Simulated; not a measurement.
Frontier orbitals of CH5BGaN, SMILES `[GaH2][N]1BC1`.

Cartesian coordinates in Å:
```
Ga 1.3889 0.7481 -0.9329
N -0.1142 0.0295 -0.1595
B -1.4249 -0.3511 -0.1327
C -0.5686 -0.5889 1.1223
H 1.2171 1.2602 -2.3962
H 2.6824 0.7777 -0.0608
H -2.4151 -0.3833 -0.7816
H -0.6146 0.0748 1.9844
H -0.1510 -1.5669 1.3570
```

Total charge 0; spin multiplicity 1. Correlated methods include outer-core shells of Ga, which these sets cover unevenly. Scalar relativity is left out up to krypton. All single points use the PBE0-D4/def2-TZVP geometry. Basis def2-TZVPP.

Orbital energies of one run (eV). Highest occupied ones, from the top: -8.67, -8.84, -9.78, -11.24, -12.37, -13.77, -13.90, -16.01, -19.26, -26.47, -26.60, -26.71, -26.77, -26.82. Empty: -0.79, 1.22, 1.60, 2.00, 2.08, 2.83.

(1) Which functional gave them?
A. PBE
B. r2SCAN
C. BHLYP
D. PBE0

## Answers

(1) C. HOMO energies: BHLYP -8.67, PBE0 -7.54, r2SCAN -6.54, PBE -6.33 eV.

Wall times of runs on this molecule (9 atoms): PBE0-D4/def2-TZVPP single point, 4.2 s; PBE0-D4/def2-TZVP relaxation, 68 s; PBE0-D4/def2-TZVP vibrational analysis, 3.1 min. They ran on 2 threads of Arm Neoverse V1. The hosts were shared with other jobs. The program was a development build.
